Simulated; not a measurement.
`O=C1N[Si](F)(Cl)O1`, 8 atoms. Total charge 0; spin multiplicity 1. All runs use 4 threads of an Arm Neoverse V2 on a shared host. Correlated methods freeze the cores.

Problem. How many basis functions does each run have, and how long does it take? RHF-CCSD(T)/def2-SVP energy; direct RPA on PBE orbitals/def2-TZVPP energy; RKS PBE0-D4/def2-TZVP relaxation (9 steps); RHF-MP2/def2-QZVPP energy; RKS ωB97M-V/def2-SVP energy; RHF-CCSD(T)/def2-TZVPP energy; RKS PBE0-D4/def2-SVP energy; RKS PBE0-D4/def2-TZVP frequencies; RKS BHLYP-D4/def2-TZVPP energy; RKS PBE0-D4/def2-QZVPP energy; RKS ωB97X-V/def2-TZVPP energy; RKS B97M-V/def2-TZVPP energy. (Best estimate.)

Solution. Computed: Other jobs shared the machine, so times are rough.

```
                                level                   job  functions  wall time  peak host memory (GiB)
                 RKS PBE0-D4/def2-SVP                energy        111      1.1 s                    0.24
              RKS BHLYP-D4/def2-TZVPP                energy        253      3.5 s                    0.78
                 RKS ωB97M-V/def2-SVP                energy        111      4.6 s                    0.35
direct RPA on PBE orbitals/def2-TZVPP                energy        253        5 s                    0.67
               RKS ωB97X-V/def2-TZVPP                energy        253        7 s                    0.88
                 RHF-CCSD(T)/def2-SVP                energy        111        7 s                    0.55
                RKS B97M-V/def2-TZVPP                energy        253      7.5 s                    0.45
               RKS PBE0-D4/def2-QZVPP                energy        455      8.5 s                     1.9
                   RHF-MP2/def2-QZVPP                energy        455       18 s                     2.7
                RKS PBE0-D4/def2-TZVP  relaxation (9 steps)        235       41 s                    0.72
                RKS PBE0-D4/def2-TZVP           frequencies        235    2.4 min                    0.73
               RHF-CCSD(T)/def2-TZVPP                energy        253    3.8 min                     5.8
```
